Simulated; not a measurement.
Species: H$_{2}$B$_{3}$N, SMILES `B=BN=B` (charge 0, multiplicity 1).

Problem. Give a relaxed geometry from B3LYP-D3(BJ)/def2-TZVP.

Solution. Several could match; the one computed here: the end point of this relaxation (other conformers can exist; outside a Z-matrix the atoms follow the SMILES, hydrogens last). This is the closed-shell singlet; the linear chain has two electrons in a degenerate π pair, so the triplet, not computed here, is expected to lie lower.
Bonds (Å): B1–B2 1.519, B1–H5 1.170, B2–N3 1.345, N3–B4 1.263, B4–H6 1.165. Angles (°): B2–B1–H5 179.9, B1–B2–N3 179.9, B2–N3–B4 179.7, N3–B4–H6 179.9.
